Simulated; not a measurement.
`CB(Cl)CF` → `FCBCl` + `[CH2]` (triplet) at 298.15 K and 1 bar (formal loss of a carbene).

Gas-phase electronic energies from the program, PBE0-D4/def2-TZVP geometries. CCSD(T)/CBS adds triple-zeta CCSD(T) − MP2 to the extrapolated MP2 energy (def2 sets, frozen cores). This one scheme is used for every species. Triplets are unrestricted, without spin–orbit coupling. One conformer a species, not always the lowest.

```
          species  CCSD(T)/CBS energy (Eh)  H − E (kJ/mol)  S (J/(mol·K))
       `CB(Cl)CF`               -663.52447           207.4          349.4
          `FCBCl`               -624.24106           128.7          297.9
`[CH2]` (triplet)                -39.09499            55.4          195.3
```

H − E and S are ideal-gas, rigid-rotor, harmonic terms from PBE0-D4/def2-TZVP, for one conformer and one mirror image of each species, with the whole ground term of open shells counted as degenerate. 1 Eh = 2625.50 kJ/mol, R = 8.31446 J/(mol·K).

Task: By hand: ΔE, ΔH, ΔS and ΔG.

Result: ΔE = (-624.24106) + (-39.09499) − (-663.52447) = 0.18842 Eh = 494.7 kJ/mol. Δ(H − E) = 128.7 + 55.4 − 207.4 = -23.3, so ΔH = 471.4 kJ/mol. ΔS = 297.9 + 195.3 − 349.4 = 143.8 J/(mol·K). ΔG = 471.4 − 298.15 × (143.8)/1000 = 428.5 kJ/mol.

Task: By hand: the equilibrium constant, and the temperature at which ΔG would vanish if ΔH and ΔS stayed fixed.

Result: log₁₀ K = −ΔG/(RT ln 10) = -75.1. ΔG = 0 at ΔH/ΔS = 3278 K, far beyond where these terms or the molecules hold.

The number of gas molecules changes by +1, which sets the sign of ΔS. A doubt of 5 kJ/mol in ΔE shifts log₁₀ K by 0.9 here. Other conformers and mirror images would add mixing entropy, several J/(mol·K) or more a flexible species. Modes under 60 cm⁻¹, often nearly free rotors, make the harmonic entropy too high. A triplet takes part, so the spin changes. These are equilibria of isolated gas molecules and say nothing of rates. Largest T1 diagnostic: 0.012 (customary marks: 0.02 for closed shells, 0.045 for open ones).

Wall-clock times of runs on species here (3 to 10 atoms): PBE0-D4/def2-TZVP relaxation (3 runs), 2.4 to 60 s each; PBE0-D4/def2-TZVP vibrational analysis (3 runs), 1.9 s to 1.8 min each. They ran on 2 to 4 threads of various AMD EPYC, Arm Neoverse and Intel Xeon processors. The hosts were shared, so the times are rough. The program was a development build.
